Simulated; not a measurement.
All-electron atom: Pa+ in [Hg] 5f2.5 6p5.5 7s2 (fractional occupations, a model configuration).

All-electron calculation, non-relativistic Kohn-Sham, PBE, spin-unpolarised, spherical densities, point nucleus; relativity is left out, which matters for an element this heavy. Program: a radial shooting solver on a logarithmic mesh with Libxc functionals.

Energy parts (hartree):
total: -25010.6587
kinetic: 25005.5672
electron-nucleus: -59311.3109
Hartree: 9722.3500
exchange-correlation: -427.2650

Orbitals (lengths in bohr, moments of r in powers of bohr; r(max) is where P^2 peaks):
1s: occ. 2; eigenvalue (hartree) -3608.757; r(max) 0.01103
2s: occ. 2; eigenvalue (hartree) -624.3942; r(max) 0.05972
2p: occ. 6; eigenvalue (hartree) -603.8353; r(max) 0.04623
3s: occ. 2; eigenvalue (hartree) -156.7570; r(max) 0.1616
3p: occ. 6; eigenvalue (hartree) -146.7328; r(max) 0.1514
3d: occ. 10; eigenvalue (hartree) -128.0098; r(max) 0.1181
4s: occ. 2; eigenvalue (hartree) -39.34208; r(max) 0.3530
4p: occ. 6; eigenvalue (hartree) -34.73981; r(max) 0.3498
4d: occ. 10; eigenvalue (hartree) -26.16900; r(max) 0.3376
4f: occ. 14; eigenvalue (hartree) -14.32228; r(max) 0.2876
5s: occ. 2; eigenvalue (hartree) -8.70460; r(max) 0.7305
5p: occ. 6; eigenvalue (hartree) -6.94768; r(max) 0.7543
5d: occ. 10; eigenvalue (hartree) -3.89669; r(max) 0.8153
6s: occ. 2; eigenvalue (hartree) -1.54460; r(max) 1.576
6p: occ. 5.5; eigenvalue (hartree) -1.05706; r(max) 1.728
5f: occ. 2.5; eigenvalue (hartree) -0.56237; r(max) 1.041
7s: occ. 2; eigenvalue (hartree) -0.31882; r(max) 3.830

The highest occupied level is 7s at -8.676 eV. Summed over all electrons, <r^2> = 94.95 bohr^2, which gives a Langevin (diamagnetic) susceptibility term of -75.2 x 10^-6 cm^3/mol. Virial ratio -V/T = 2.00020. The electron density at the nucleus is 5.437e+05 e/bohr^3.

Cost: the run behind this took 0.17 s of wall time on one thread (processor not recorded).
